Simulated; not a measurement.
Species: the bohrium ion Bh8+. Configuration: [Rn] 5f13.

All-electron calculation, scalar-relativistic Kohn-Sham, PBEsol, spin-polarised, spherical densities, finite nucleus; open shells are filled with parallel spins first (spin-orbit coupling, left out, can overturn this in heavy ions); Fermi nuclear charge, rms radius 5.97 fm (estimated from 0.836 A^(1/3) + 0.57 fm). Program: a radial shooting solver on a logarithmic mesh with Libxc functionals.

Energy parts (eV):
| part | energy |
|---|---|
| total | -1128062.25 |
| kinetic | 1438619.90 |
| electron-nucleus | -2946793.02 |
| Hartree | 396763.08 |
| exchange-correlation | -16652.20 |

Orbitals (lengths in bohr, moments of r in powers of bohr; r(max) is where P^2 peaks):
| orbital | occ. | eigenvalue (eV) | r(max) |
|---|---|---|---|
| 1s down | 1 | -169925.2 | 0.005942 |
| 1s up | 1 | -169925.2 | 0.005942 |
| 2s up | 1 | -33920.64 | 0.03749 |
| 2s down | 1 | -33920.63 | 0.03749 |
| 2p up | 3 | -26321.63 | 0.03390 |
| 2p down | 3 | -26321.62 | 0.03390 |
| 3s up | 1 | -9051.220 | 0.1077 |
| 3s down | 1 | -9051.000 | 0.1077 |
| 3p up | 3 | -7008.458 | 0.1147 |
| 3p down | 3 | -7008.217 | 0.1147 |
| 3d up | 5 | -5642.339 | 0.09467 |
| 3d down | 5 | -5642.142 | 0.09467 |
| 4s up | 1 | -2592.900 | 0.2386 |
| 4s down | 1 | -2592.750 | 0.2386 |
| 4p up | 3 | -1930.262 | 0.2632 |
| 4p down | 3 | -1930.134 | 0.2632 |
| 4d up | 5 | -1409.848 | 0.2657 |
| 4d down | 5 | -1409.703 | 0.2658 |
| 4f up | 7 | -908.1474 | 0.2250 |
| 4f down | 7 | -907.9292 | 0.2250 |
| 5s up | 1 | -720.7330 | 0.4787 |
| 5s down | 1 | -720.1306 | 0.4786 |
| 5p up | 3 | -502.8874 | 0.5426 |
| 5p down | 3 | -502.1561 | 0.5425 |
| 5d up | 5 | -317.4506 | 0.5993 |
| 5d down | 5 | -316.6672 | 0.5991 |
| 6s up | 1 | -204.9881 | 0.9652 |
| 6s down | 1 | -204.4243 | 0.9658 |
| 6p up | 3 | -146.7270 | 1.154 |
| 6p down | 3 | -146.3442 | 1.155 |
| 5f up | 7 | -146.3003 | 0.6806 |
| 5f down | 6 | -145.5570 | 0.6806 |

The highest occupied level is 5f down at -145.56 eV. The spin density at the nucleus is -6.97 e/bohr^3 (1s 0.01, 2s -2.21, 3s -12.28, 4s 10.33, 5s -30.54, 6s 27.72). Spin moment in Bohr magnetons: 1. The electron density at the nucleus is 2.563e+07 e/bohr^3 (large components only). For comparison, the ionisation energy in NIST's Atomic Spectra Database is 148 eV (theoretical). In exact Kohn-Sham theory the highest level is minus the ionisation energy, but local and semilocal functionals leave it too shallow, through self-interaction and a potential that decays too fast; potentials with the right tail come closer. Summed over all electrons, <r^2> = 32.87 bohr^2, which gives a Langevin (diamagnetic) susceptibility term of -26 x 10^-6 cm^3/mol. The density falls to 0.001 e/bohr^3 at r = 2.60 bohr.

The run behind this took 0.35 s of wall time on one thread (processor not recorded).
